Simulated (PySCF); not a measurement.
Nuclear repulsion and electron count by hand

System: BeCl$_{2}$ (SMILES [Cl][Be][Cl]), singlet, geometry from GFN2-xTB (such geometries of metal compounds can be far from the true shape). Level: WB97X-V/cc-pVDZ run with PySCF. Sums are taken with unrounded values, so a last digit can differ.

Coordinates (Å):

```
atom        x        y         z
----  -------  -------  --------
Be1   0.00000  0.00000   0.00000
Cl2   0.00000  0.00000   1.76297
Cl3   0.00000  0.00000  -1.76297
```

Problem. Work out the nuclear repulsion energy and the numbers of alpha and beta electrons.

Solution. In atomic units each pair adds Z_i Z_j / r_ij, with r in bohr (1 bohr = 0.529177 Å).
| pair | r (Å) | r (bohr) | Z_i Z_j | term (Eh) |
|---|---|---|---|---|
| Be1-Cl2 | 1.7630 | 3.3315 | 68 | 20.4111 |
| Be1-Cl3 | 1.7630 | 3.3315 | 68 | 20.4111 |
| Cl2-Cl3 | 3.5259 | 6.6630 | 289 | 43.3736 |
The sum is 84.1957 Eh; PySCF gives 84.1957 Eh. The atomic numbers add up to 38, so at charge +0 there are 38 electrons; multiplicity 1 means 0 unpaired, so 19 alpha and 19 beta.
